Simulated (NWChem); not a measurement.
```json
[
 {"": "A", "SMILES": "[Cl][MoH4][Cl]", "formula": "MoH4Cl2", "geometry optimised at": "PBE0/def2-SVP"},
 {"": "B", "SMILES": "O[Si](O)(O)F", "formula": "SiH3O3F", "geometry optimised at": "PBE0/def2-SVP"},
 {"": "C", "SMILES": "OC[SiH2]O", "formula": "CH6O2Si", "geometry optimised at": "PBE0/def2-SVP"},
 {"": "D", "SMILES": "[Cl][PbH]", "formula": "PbHCl, singlet", "geometry optimised at": "PBE0/def2-SVP"}
]
```

Task: Rank by dipole moment, lowest first, as NWChem gives it at PBE/def2-SVP; def2 core potentials past Kr. Flexible species stand in one conformer each, which need not be the lowest.

Result: B (0.44 D), A (0.78 D), C (2.99 D), D (3.31 D)
